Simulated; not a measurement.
Consider the substitution at a C–C bond: `CC/C=[CH]/[AlH2]` + `C[S][Sn][SH]` → `C[S][Sn][S]C` + `C/C=[CH]/[AlH2]`.

Isolated molecules relaxed with PBE0-D4/def2-TZVP; ΔE leaves out vibrations. CCSD(T)/CBS is the MP2 limit (def2-TZVPP, def2-QZVPP) plus CCSD(T) − MP2 in def2-TZVPP, frozen cores. Double bonds are as drawn, so ΔE can hold a change between cis and trans. DFT in def2-TZVPP. Elements past krypton have def2 core potentials. For Sn outer-core shells are correlated without core-valence functions, which leaves a few kJ/mol of doubt a bond. One conformer a species, not always the lowest.

| level | ΔE (kJ/mol) |
| --- | --- |
| r2SCAN-D4 | 33.0 |
| PBE0-D4 | 33.1 |
| ωB97X-V | 36.2 |
| r2SCAN | 33.8 |
| CCSD(T)/def2-TZVPP | 36.9 |
| HF/def2-QZVPP | 44.7 |
| MP2/CBS(def2) | 34.2 |
| CCSD/CBS(def2) | 37.7 |

Task: What does CCSD(T)/CBS give? (An estimate is asked.)

Result: Computed: +35.0 kJ/mol. The listed levels differ from it by -2.0, -1.9, 1.2, -1.2, 1.9, 9.7, -0.8, 2.7 kJ/mol.

Largest T1 diagnostic among the species: 0.016.

In def2-TZVPP, CCSD(T) changes the Hartree–Fock value by −7.7 kJ/mol (the triples alone add −2.8 kJ/mol) and MP2 changes it by −8.4 kJ/mol. From PBE to PBE0 (25 % exact exchange), in def2-TZVPP and without D4, ΔE moves by +4.2 kJ/mol.

CCSD(T)/CBS has its own doubt, a few kJ/mol and more with outer-core shells, so smaller differences from it don't rank the levels.

Wall-clock times of runs on species here (8 to 14 atoms): PBE0-D4/def2-TZVPP single point (4 runs), 2.9 to 8.5 s each on 2 to 4 threads, plus one NVIDIA H100 GPU for one of the runs; PBE0-D4/def2-TZVP vibrational analysis (2 runs), 2.5 to 2.8 min each on 2 threads, plus one NVIDIA H100 GPU for one of the runs. They ran on various AMD EPYC and Arm Neoverse processors. The hosts and some GPUs were shared, so the times are rough. The program was a development build.
